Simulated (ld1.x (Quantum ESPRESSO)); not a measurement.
Pu (Z = 94): one change to a TM potential, before and after

Pu, norm-conserving Troullier–Martins (Kleinman–Bylander form), made with ld1.x (Quantum ESPRESSO) 7.5 (LDA (PZ), scalar-relativistic). Core [Xe] 4f14 5d10 6s2, reference 5f6 6p6 6d0 7s2 7p0. Waves: 6p (bound): rc 2.55 bohr; 6d (bound, empty): rc 3.70 bohr; 5f (bound): rc 1.80 bohr; 7s (bound): rc 3.00 bohr. Local part: the s channel. Core correction: a·sin(br)/r model core, default radius (core density twice the valence density).

All-electron outer shells of the reference configuration (LDA (PZ), scalar-relativistic, ld1.x):

```csv
shell,level (eV),outermost node (bohr),outermost maximum (bohr)
5d,-106.01,0.41,0.76
6s,-49.25,0.75,1.29
6p,-22.54,0.85,1.56
7s,-4.04,1.69,3.43
5f,-2.13,0.42,0.99
6d,-1.49,1.03,2.48
7p,-1.03,2.18,5.11
```

Change: all radii but the core radius scaled by about 1.37 (s 4.10, p 3.48, d 5.06, f 2.46 bohr).

Cutoffs: the cutoffs (Ry, on a coarse ladder) from which the occupation-weighted sum of valence levels, in a spherical-Bessel basis at the reference potential, stays within 10 and 1 mRy of its value at 400 Ry; they do not see the model core or the augmentation charge, which bear on the density cutoff. Errors are all-electron minus pseudo energies relative to the spin-unpolarised reference configuration.

Question: Predict the effect on cutoff, ghosts and configuration errors.

Answer: The potential gets softer (100 Ry and 110 Ry → 60 Ry and 90 Ry); the number of tests that count goes from 9 to 8; of the 8 tests that both files solve, the error grows in 2 and shrinks in 2 by more than 15 % and 0.3 meV (median size 179.1 → 158.1 meV); neither file shows a bound ghost at the reference potential, the only one tested. A larger radius leaves more room for a smooth pseudo-wave, so fewer plane waves are needed.

```csv
quantity,base,changed
"cutoff, loose",100 Ry,60 Ry
"cutoff, tight",110 Ry,90 Ry
loose cutoff by channel (10 mRy a level),"p 10 Ry, f 80 Ry, s 6 Ry","p 10 Ry, f 55 Ry, s 6 Ry"
bound ghosts,none,none
"tests counted (converged, no solver errors)",9 of 9,8 of 9
"error for 5f6 6p6 6d0 7s1 7p0, meV [ΔE 6.58 eV]",-9.7,-8.3
"error for 5f6 6p6 6d0 7s0 7p0, meV [ΔE 18.56 eV]",-45,-51
"error for 5f5 6p6 6d0 7s0 7p0, meV [ΔE 40.46 eV]",-230,-186
"error for 5f6 6p6 6d0.5 7s1.5 7p0, meV [ΔE 1.29 eV]",-1.4,+2.4
"error for 5f6 6p6 6d0 7s0 7p2, meV [ΔE 6.53 eV]",-563,-549
"error for 5f6 6p5 6d0 7s2 7p0, meV [ΔE 27.08 eV]",-129,-130
"error for 5f4 6p6 6d0 7s0 7p0, meV [ΔE 76.36 eV]",-1138,-535
"error for 5f6 6p6 6d0 7s1 7p0 (spin-polarised), meV [ΔE 2.06 eV]",+581,+814
```

Changed file: Tests not counted: 5f6 6p6 6d0 7s2 7p0 (spin-polarised) (solver errors, printed error +827 meV).

Of two timed runs behind this, the shorter took 3.6 s of wall time and the longer 5 s, on one thread (processor not recorded).
